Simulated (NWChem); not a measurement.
System: C3H5FO2; SMILES CC1(F)OCO1

NWChem input:

```
start job
memory heap 200 mb stack 900 mb global 1100 mb
geometry units angstroms noautosym nocenter noautoz
  C     -1.035849     1.391194     0.000000
  C      0.044857     0.352648     0.000000
  F      1.251607     0.972349     0.000000
  O     -0.016419    -0.603881     1.017416
  C     -0.026166    -1.583310     0.000000
  O     -0.016419    -0.603881    -1.017416
  H     -2.020453     0.907860     0.000000
  H     -0.935391     2.020906     0.894440
  H     -0.935391     2.020906    -0.894440
  H     -0.946284    -2.194833     0.000000
  H      0.872509    -2.227552     0.000000
end
basis spherical
  * library def2-svp
end
dft
  xc b3lyp
  iterations 150
  mulliken
end
task dft energy
esp
  recalculate
  probe 0.07
  range 0.3
  factor 1.0
  spacing 0.02
end
task esp
```

All runs use the structure optimised with PBE0/def2-SVP.

Atomic charges in e: unrestrained fits to the electrostatic potential beside Mulliken populations; buried atoms are poorly determined by the fit.

Atoms are numbered as in the input.

Task: Give the results of this calculation. (B3LYP/def2-SVP.) Quantities: ESP C1; Mulliken C1; ESP C2; Mulliken C2; ESP F3; Mulliken F3; ESP O4; Mulliken O4; ESP C5; Mulliken C5; relative RMS misfit of the potential (%).

Result: 
```json
{
 "ESP C1": "-0.38",
 "Mulliken C1": "0.09",
 "ESP C2": "1.07",
 "Mulliken C2": "0.27",
 "ESP F3": "-0.34",
 "Mulliken F3": "-0.19",
 "ESP O4": "-0.62",
 "Mulliken O4": "-0.34",
 "ESP C5": "0.69",
 "Mulliken C5": "0.38",
 "relative RMS misfit of the potential (%)": "24"
}
```
